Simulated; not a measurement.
The curium ion Cm14+, 82 electrons, occupied as [Xe] 4f14 5d10 5f3 6s1 (not the ground configuration).

Method: non-relativistic Kohn-Sham, PBE, spin-polarised, spherical densities, point nucleus; open shells are filled with parallel spins first (spin-orbit coupling, left out, can overturn this in heavy ions); relativity is left out, which matters for an element this heavy; computed with a radial shooting solver on a logarithmic mesh with Libxc functionals.

Energy parts (eV):
part                       energy
total                  -771274.21
kinetic                 771138.94
electron-nucleus      -1809664.86
Hartree                 279707.62
exchange-correlation    -12455.91

Orbitals (lengths in bohr, moments of r in powers of bohr; <r^-3> diverges for s and p1/2):
| orbital | occ. | eigenvalue (eV) | <r^4> | <r^-3> |
|---|---|---|---|---|
| 1s up | 1 | -109990.9 | 2.760e-07 | - |
| 1s down | 1 | -109990.8 | 2.760e-07 | - |
| 2s up | 1 | -19443.77 | 0.00004289 | - |
| 2s down | 1 | -19443.67 | 0.00004289 | - |
| 2p up | 3 | -18847.27 | 0.00002652 | 32140 |
| 2p down | 3 | -18847.19 | 0.00002652 | 32140 |
| 3s up | 1 | -5149.642 | 0.001361 | - |
| 3s down | 1 | -5148.847 | 0.001360 | - |
| 3p up | 3 | -4855.222 | 0.001175 | 7345 |
| 3p down | 3 | -4854.487 | 0.001175 | 7346 |
| 3d up | 5 | -4305.108 | 0.0007428 | 1343 |
| 3d down | 5 | -4304.560 | 0.0007426 | 1343 |
| 4s up | 1 | -1505.267 | 0.02540 | - |
| 4s down | 1 | -1504.906 | 0.02538 | - |
| 4p up | 3 | -1367.256 | 0.02586 | 1940 |
| 4p down | 3 | -1366.873 | 0.02583 | 1940 |
| 4d up | 5 | -1109.437 | 0.02621 | 328.0 |
| 4d down | 5 | -1108.989 | 0.02616 | 327.9 |
| 4f up | 7 | -750.8934 | 0.02493 | 86.65 |
| 4f down | 7 | -750.2338 | 0.02485 | 86.66 |
| 5s up | 1 | -510.6058 | 0.4011 | - |
| 5s down | 1 | -507.8711 | 0.3979 | - |
| 5p up | 3 | -454.8194 | 0.4666 | 498.8 |
| 5p down | 3 | -451.9579 | 0.4623 | 502.0 |
| 5d up | 5 | -355.5362 | 0.6619 | 73.85 |
| 5d down | 5 | -352.4024 | 0.6549 | 74.48 |
| 5f up | 3 | -234.5915 | 1.405 | 14.15 |
| 5f down | 0 | -231.0277 | 1.394 | 14.32 |
| 6s up | 1 | -234.9926 | 4.886 | - |
| 6s down | 0 | -231.3062 | 4.919 | - |

The highest occupied level is 5f up at -234.59 eV. Virial ratio -V/T = 2.00018. Summed over all electrons, <r^2> = 20.63 bohr^2, which gives a Langevin (diamagnetic) susceptibility term of -16.3 x 10^-6 cm^3/mol.

The calculation behind this needed 0.19 s (wall time) on one thread (processor not recorded).
